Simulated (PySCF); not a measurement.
GaI$_{3}$, singlet, geometry from GFN2-xTB (such geometries of metal compounds can be far from the true shape) (core potentials on I).

Input for PySCF:
```python
from pyscf import gto, scf

mol = gto.M(
    atom='''
Ga    0.00000000    0.00000000   -0.00000000
I    -2.05971396   -1.43007518   -0.04666271
I     0.01567297    2.21489414   -1.17631302
I     2.04404099   -0.78481896    1.22297573
''',
    basis='def2-svp',
    ecp={'I': 'def2-svp'},
    verbose=4,
)

mf = scf.RHF(mol)
mf.kernel()
mo_i, mo_e, stable_i, stable_e = mf.stability(internal=True, external=True, return_status=True, nroots=6, tol=1e-6)
print('internally stable:', stable_i, ' externally stable:', stable_e)
if not stable_e:
    umf = mf.to_uhf() if not hasattr(mf, 'xc') else mf.to_uks()
    umf.scf_summary = {}
    umf.kernel(umf.make_rdm1(mo_e, umf.mo_occ))
mf.analyze()
```

Question: Give the total energy at the level HF/def2-SVP (PySCF).

Answer: -2813.136715 Ha

Question: What HOMO energy does HF/def2-SVP give?

Answer: -10.23 eV

Question: Give the nuclear repulsion energy at the level HF/def2-SVP.

Answer: 718.9945 Eh

Question: What dipole moment does HF/def2-SVP give?

Answer: 0.00 D

Question: What is the computed number of basis functions (HF/def2-SVP)?

Answer: 110

Question: Estimate the HOMO-LUMO gap that HF/def2-SVP returns for this input.

Answer: 10.75 eV
